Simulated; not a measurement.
Values are calculated unless marked as measured or tabulated.
Species: the actinium ion Ac2+. Configuration: [Rn] 5f0.5 7s0.5 (fractional occupations, a model configuration).

Code: a radial shooting solver on a logarithmic mesh with Libxc functionals. Model: scalar-relativistic Kohn-Sham, PBE, spin-polarised, spherical densities, finite nucleus; open shells are filled with parallel spins first (spin-orbit coupling, left out, can overturn this in heavy ions); Fermi nuclear charge, rms radius 5.6697 fm.

Energy parts (eV):
| part | energy |
|---|---|
| total | -699082.81 |
| kinetic | 810621.10 |
| electron-nucleus | -1758783.16 |
| Hartree | 261171.74 |
| exchange-correlation | -12092.49 |

Orbitals (lengths in bohr, moments of r in powers of bohr):
orbital,occ.,eigenvalue (eV),<r>
1s up,1,-107001.2,0.01433
1s down,1,-107001.2,0.01433
2s up,1,-19765.10,0.06021
2s down,1,-19765.10,0.06021
2p up,3,-16610.17,0.05562
2p down,3,-16610.17,0.05562
3s up,1,-4937.603,0.1553
3s down,1,-4937.574,0.1553
3p up,3,-4053.507,0.1588
3p down,3,-4053.478,0.1588
3d up,5,-3244.558,0.1442
3d down,5,-3244.535,0.1442
4s up,1,-1235.337,0.3378
4s down,1,-1235.316,0.3378
4p up,3,-946.0012,0.3625
4p down,3,-945.9826,0.3625
4d up,5,-640.6521,0.3773
4d down,5,-640.6322,0.3773
4f up,7,-312.1427,0.3787
4f down,7,-312.1133,0.3787
5s up,1,-273.8137,0.7145
5s down,1,-273.7153,0.7144
5p up,3,-186.5596,0.8051
5p down,3,-186.4185,0.8048
5d up,5,-91.6666,0.9623
5d down,5,-91.4608,0.9617
6s up,1,-52.5904,1.605
6s down,1,-52.2714,1.604
6p up,3,-32.2910,1.967
6p down,3,-31.9401,1.963
7s up,0.5,-14.1326,3.774
7s down,0,-13.5399,3.723
5f up,0.5,-11.7486,1.873
5f down,0,-11.3945,1.851

The highest occupied level is 5f up at -11.749 eV. The configuration is held as typed, so some empty levels lie below it. The electron density at the nucleus is 5.31e+06 e/bohr^3 (large components only). The spin density at the nucleus is 78.16 e/bohr^3 (1s 0.27, 2s 0.02, 3s -0.49, 4s 0.50, 5s -2.80, 6s -0.69, 7s 81.35). Spin moment in Bohr magnetons: 1. Summed over all electrons, <r^2> = 63.56 bohr^2, which gives a Langevin (diamagnetic) susceptibility term of -50.3 x 10^-6 cm^3/mol. The density falls to 0.001 e/bohr^3 at r = 4.23 bohr.

Run time: the run behind this took 0.36 s on one thread (processor not recorded).
